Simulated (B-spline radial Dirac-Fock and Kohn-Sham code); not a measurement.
**Compton profile of Cm⁶²⁺**

System: the Cm⁶²⁺ ion, configuration [Ar] 3d10 4s2 4p4.

These are calculated numbers from a radial finite-basis atomic code; the model is the impulse approximation on relativistic Hartree-Fock (Dirac-Fock) wave functions, averaged over the configuration. pz is in atomic units of momentum; subshell profiles are per electron, for a selection of subshells; open shells are spread over both j values by their weights.

```tsv
pz	J total	J 3p1/2	J 3d5/2	J 4s1/2	J 4p3/2
0	1.104	0.0311	0.0231	0.0905	0.0618
0.5	1.101	0.0311	0.0231	0.0894	0.0618
0.6	1.100	0.0311	0.0231	0.0889	0.0618
0.8	1.097	0.0311	0.0231	0.0877	0.0618
1	1.093	0.0311	0.0231	0.0862	0.0618
1.2	1.089	0.0311	0.0231	0.0844	0.0617
1.4	1.084	0.0311	0.0231	0.0823	0.0616
1.6	1.077	0.0311	0.0231	0.0799	0.0615
1.8	1.071	0.0311	0.0231	0.0774	0.0613
2	1.063	0.0311	0.0231	0.0746	0.0611
2.5	1.041	0.0310	0.0231	0.0670	0.0602
3	1.014	0.0310	0.0231	0.0588	0.0586
4	0.9516	0.0308	0.0231	0.0426	0.0534
5	0.8809	0.0304	0.0231	0.0292	0.0456
7	0.7413	0.0287	0.0229	0.0149	0.0267
10	0.5864	0.0240	0.0220	0.0124	0.00928
15	0.4119	0.0133	0.0177	0.00645	0.00655
20	0.2695	0.00540	0.0117	0.00180	0.00342
30	0.1204	0.00126	0.00353	0.00122	0.000540
40	0.06169	0.00116	0.000925	0.000424	0.000481
60	0.02131	0.000605	7.57e-05	4.75e-05	0.000171
100	0.005266	9.46e-05	1.57e-06	3.24e-05	1.37e-05
```

J(0) = 1.104. The 4s1/2 subshell gives the largest part, 16 %.

Mean momentum ⟨p⟩ by subshell (a.u.): 1s1/2 121, 2s1/2 43.1, 2p1/2 55.6, 2p3/2 43.6, 3s1/2 21.7, 3p1/2 25.6, 3p3/2 22.2, 3d3/2 26.4, 3d5/2 25.4, 4s1/2 13.4, 4p1/2 15.0, 4p3/2 13.7.
